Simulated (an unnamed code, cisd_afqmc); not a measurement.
Species: PN, charge 0, singlet. PN (SMILES N#P).
B3LYP-D3(BJ)/def2-TZVP minimum from the unnamed code:
```xyz
2

N      0.0000     0.0000    -1.0110
P      0.0000     0.0000     0.4718
```

Atomisation energy term by term, kcal/mol (programs: unnamed code, cisd_afqmc). Radicals and triplets start from unrestricted determinants; spin-orbit coupling is neglected. Correlated methods leave the cores frozen. Rows without X2C or -DK are non-relativistic. AFQMC/CISD: phaseless, guided by CISD from CCSD amplitudes; bars are statistical, one sigma. Outlying blocks are dropped, and bars are widened where a walk drifts. Over all cases where full CI ran beside it in this data, AFQMC minus full CI had a median of +0.1 mEh and passed +0.4 mEh in a tenth of the cases. CBS(X,Y): correlation extrapolated as X^-3, Hartree-Fock from the larger set (Q,5: extrapolated as (X+1)exp(-9√X)). A bracket is a step between two methods taken in the basis named. 'core' is core correlation in cc-pwCVTZ (1s frozen past Ne), 'X2C' scalar relativity in cc-pVTZ-DK, both at CCSD(T). The restricted determinant of NP (N#P, singlet) is unstable towards broken spin symmetry in at least one set run.

```
term                                                basis  kcal/mol
-----------------------  --------------------------------  --------
Hartree-Fock                 CBS(cc-pV(Q+d)Z,cc-pV(5+d)Z)     41.03
CCSD correlation             CBS(cc-pV(Q+d)Z,cc-pV(5+d)Z)     92.71
(T)                          CBS(cc-pV(Q+d)Z,cc-pV(5+d)Z)     11.40
CCSDT(Q) - CCSD(T)                            cc-pV(5+d)Z      0.86
CCSDTQ - CCSDT(Q)                             cc-pV(D+d)Z     -0.29
core correlation                                cc-pwCVTZ      0.97
scalar relativity                         X2C, cc-pVTZ-DK     -0.17
minus zero-point energy  B3LYP-D3(BJ)/def2-TZVP, harmonic     -2.01
sum: D0                                                       144.5
```

The step beyond CCSD(T) by other levels: CCSDTQ in cc-pV(D+d)Z 0.93; AFQMC/CISD in cc-pV(D+d)Z 0.31 ± 0.25; CCSDT(Q) in cc-pV(D+d)Z 1.22; AFQMC/CISD in cc-pV(T+d)Z 0.32 ± 0.21; CCSDT(Q) in cc-pV(T+d)Z 0.90; AFQMC/CISD in cc-pV(Q+d)Z -0.06 ± 0.51; CCSDT(Q) in cc-pV(Q+d)Z 0.88 kcal/mol.
